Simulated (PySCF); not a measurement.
A geometry optimisation on Ag(dadH)F2 (`[F][Ag]1([F])<-[NH]=CC=[NH]->1`) [radical].

Computed with PBE0-D3(BJ)/def2-SVP geometry optimisation, gas phase, def2 core potentials past Kr (PySCF 2.14.0). Start geometry: GFN2-xTB. A driver script takes a list of jobs; this job's settings line and coordinates (Å) are shown.

Input:
```
{"job": {"xc": "PBE0", "basis": "def2-SVP", "d3": "d3bj", "grid": 1, "maxiter": 40, "kind": "geom"}, "charge": 0, "multiplicity": 2}
Ag    -1.021850    -1.018340     0.002450
N      0.944620    -0.889410     0.008750
C      1.360430     0.375210    -0.000360
C      0.379550     1.359550    -0.003670
N     -0.886720     0.948710    -0.009340
H      1.658980    -1.609290     0.007690
H      2.417790     0.611240    -0.003030
H      0.620200     2.415740    -0.003760
H     -1.602430     1.666820    -0.008870
F     -2.887980    -0.975480     0.000490
F     -0.982590    -2.884740     0.009640
```

Output:
```
step   0  E = -533.97682596  max force = 0.015187
step   1  E = -533.97908794  max force = 0.012576
step   2  E = -533.97986951  max force = 0.007579
step   3  E = -533.98063718  max force = 0.001218
step   4  E = -533.98066025  max force = 0.000420
step   5  E = -533.98065616  max force = 0.001569
step   6  E = -533.98066829  max force = 0.000474
step   7  E = -533.98067387  max force = 0.000586
step   8  E = -533.98067807  max force = 0.000717
step   9  E = -533.98071050  max force = 0.001226
... (20 lines left out)
step  30  E = -533.98663390  max force = 0.009232
step  31  E = -533.98735533  max force = 0.012905
step  32  E = -533.98785185  max force = 0.006347
step  33  E = -533.98808281  max force = 0.001752
step  34  E = -533.98820203  max force = 0.002474
step  35  E = -533.98833670  max force = 0.002722
step  36  E = -533.98840301  max force = 0.001147
step  37  E = -533.98843136  max force = 0.000471
step  38  E = -533.98844451  max force = 0.000571
step  39  E = -533.98845042  max force = 0.000343
optimisation converged
```

Energies in Eh; «max force» is the largest Cartesian gradient component in Eh/bohr.

Task: Give the first gradient maximum in eV/Å.

Result: With 1 Eh/bohr = 51.422 eV/Å, 0.781 eV/Å.

Main results: final energy -533.98845 Eh after 39 steps; dipole 12.22 D.

Task: Give the final coordinates.

Result: 0.163 Å rms from the input after alignment:
```
atom  x, y, z in Å
Ag1   -1.2024   -1.1937   -0.0090
N2     1.0341   -0.8499    0.0265
C3     1.4182    0.3584    0.0099
C4     0.3692    1.4177    0.0034
N5    -0.8418    1.0436   -0.0289
H6     1.7625   -1.5651    0.0257
H7     2.4744    0.6670    0.0003
H8     0.6875    2.4709    0.0251
H9    -1.5510    1.7780   -0.0299
F10   -3.1700   -0.9641   -0.0217
F11   -0.9809   -3.1629   -0.0014
```

On an x86-64 server with one thread, on a shared host, this took 10 min wall.
Labels such as C1 count atoms from 1, the log's own numbers from 0.

Neither the SCF state along the optimisation nor the shape of the open-shell metal species was proved the lowest: other solutions of the same spin, or a structure of lower symmetry, can lie below.
